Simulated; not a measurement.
The berkelium ion Bk3+, configuration [Rn] 5f8. All-electron calculation, Dirac Kohn-Sham, PBEsol, spin-unpolarised, spherical densities, point nucleus; open shells fill j = l - 1/2 first. Program: a radial shooting solver on a logarithmic mesh with Libxc functionals.

Normalised radial functions P(r) = r R(r) (large component), r in bohr:

r	6p1/2	6p3/2	5f7/2
0.001439	0.0211	0.0029	0.0000
0.001935	0.0275	0.0049	0.0000
0.002602	0.0363	0.0083	0.0000
0.003498	0.0483	0.0138	0.0000
0.004666	0.0639	0.0223	0.0000
0.006273	0.0850	0.0357	0.0000
0.008434	0.1117	0.0555	0.0001
0.01125	0.1417	0.0820	0.0002
0.01512	0.1717	0.1157	0.0007
0.02033	0.1899	0.1501	0.0020
0.02712	0.1782	0.1705	0.0055
0.03646	0.1137	0.1546	0.0143
0.04902	-0.0140	0.0767	0.0352
0.06591	-0.1722	-0.0631	0.0798
0.0879	-0.2614	-0.1998	0.1602
0.1182	-0.1655	-0.2180	0.2871
0.1589	0.1238	-0.0253	0.4318
0.2119	0.3556	0.2489	0.5089
0.2849	0.2138	0.2979	0.4041
0.3831	-0.2697	-0.0505	0.0514
0.5109	-0.5332	-0.4382	-0.4369
0.6869	-0.1525	-0.3512	-0.8537
0.9236	0.5787	0.2463	-0.9869
1.242	0.9798	0.8003	-0.8456
1.656	0.8393	0.8919	-0.5857
2.227	0.4446	0.6002	-0.3247
2.994	0.1435	0.2521	-0.1391
3.993	0.0272	0.0650	-0.0441
5.368	0.0023	0.0082	-0.0083

6p1/2: eigenvalue -60.359 eV, 4 radial nodes at r = 0.0477, 0.142, 0.328, 0.732 bohr, <r> = 1.46 bohr, 90 % of the charge inside 2.09 bohr. 6p3/2: eigenvalue -47.340 eV, 4 radial nodes at r = 0.0583, 0.163, 0.371, 0.829 bohr, <r> = 1.69 bohr, 90 % of the charge inside 2.43 bohr. 5f7/2: eigenvalue -30.588 eV, 1 radial node at r = 0.396 bohr, <r> = 1.18 bohr, 90 % of the charge inside 1.89 bohr.

Cost: the calculation behind this took 0.21 s of wall time on one thread of Arm Neoverse V2. The host was shared with other jobs, which can slow a run.
